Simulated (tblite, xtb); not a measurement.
Al₂Cl₄F₂, singlet, geometry from GFN2-xTB (such geometries of metal compounds can be far from the true shape). Base run: GFN1-xTB (xtb 6.7.1).

Geometry (Å):
```xyz
8

Al     1.4642    -0.0104     0.0060
Al    -1.4642     0.0104    -0.0060
F      0.0082     1.1584     0.0018
Cl     2.1741    -0.0184     1.8886
Cl     2.1895    -0.0127    -1.8707
F     -0.0082    -1.1584    -0.0018
Cl    -2.1895     0.0127     1.8707
Cl    -2.1741     0.0184    -1.8886
```
Charge 0, spin multiplicity 1.
All else is at xtb's defaults.
Base energy -30.36518 Eh.

Programs used: tblite, xtb; a row that names a program was run with it.

The base run was repeated with changes; each row names its change, and settings that it needs were set with it.

```csv
change,ΔE vs base (kcal/mol),HOMO-LUMO gap (eV),G_solv (kcal/mol),SCF cycles
base,0.000,5.50,-,8
acc = 1000,0.000,5.50,-,5
program = tblite; method = gfn1; option = --grad,0.000,-,-,-
acc = 30,0.000,5.50,-,7
alpb = toluene,-7.15,5.51,-7.16,8
acc = 0.1,0.000,5.50,-,9
"program = tblite; method = gfn1; option = (--etemp, 2000)",0.000,-,-,-
gbsa = methanol,-6.52,5.53,-6.57,8
alpb = thf,-7.56,5.51,-7.57,8
```

ALPB and GBSA are two models with their own fitted parameters for each solvent, which aren't always the measured dielectric constant.
